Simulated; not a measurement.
Input file:

```yaml
crystal:
  periodic: [false, false, false]
  atoms:
    - { symbol: B, position_ang: [0.059501, -0.117853, 0.201245] }
    - { symbol: "N", position_ang: [0.069618, -0.267682, 1.67989] }
    - { symbol: H, position_ang: [-0.797339, -0.543439, 2.117269] }
    - { symbol: H, position_ang: [0.876355, -0.656875, 2.142701] }
    - { symbol: "N", position_ang: [1.227752, -0.082633, -0.580338] }
    - { symbol: H, position_ang: [2.158323, -0.074099, -0.19879] }
    - { symbol: H, position_ang: [1.185365, 0.117789, -1.56624] }
    - { symbol: F, position_ang: [-1.131261, -0.011565, -0.407224] }
    - { symbol: H, position_ang: [-0.120727, 2.255308, 0.52771] }
    - { symbol: H, position_ang: [-0.065589, 1.93655, 1.159178] }
basis:
  gaussian: { orbitals: "6-31G*" }
hamiltonian:
  xc: pbe0
relax:
  f_tol: 0.03
  max_steps: 50
output:
  orbitals: {}
```

Launched with:

```bash
$ dft run input.yaml --threads 1 --pin off --max-ram 2048MiB --backend cpu --events-out ev --progress --plain --runs-dir out
```

Hardware: 1 thread of Arm Neoverse V1 (shared host).

Roughly how long does this run take, and how much memory?

47 s, with a peak of 0.14 GiB, for 17 ionic steps.
